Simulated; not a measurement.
Input:
A basis named .json is the Basis Set Exchange file of that set.

Input:
```yaml
crystal:
  periodic: [false, false, false]
  atoms:
    - {symbol: Si, position_ang: [0.79334715, -0.20873346, 0.74708962]}
    - {symbol: H, position_ang: [1.83118120, -0.48928727, -0.33631969]}
    - {symbol: Cl, position_ang: [-0.76106126, 0.20067975, -0.59546677]}
basis:
  gaussian:
    orbitals: def2-TZVPPD.json
    fitting: {mean_field: def2-universal-jkfit, correlation: def2-TZVPPD-RIFIT.json}
magnetization: {spin_polarized: true, initial_magnetization: 2}
correlation: {method: mp2, electrons: outside_noble_gas}
```

Q: What final total energy does it print?

A: -749.26258 Eh (RI-MP2/def2-TZVPPD). The basis has 116 functions.

This state (charge 0, triplet) is run at the relaxed geometry of the species with charge 0 and multiplicity 1, and is a spin state other than that species' own.
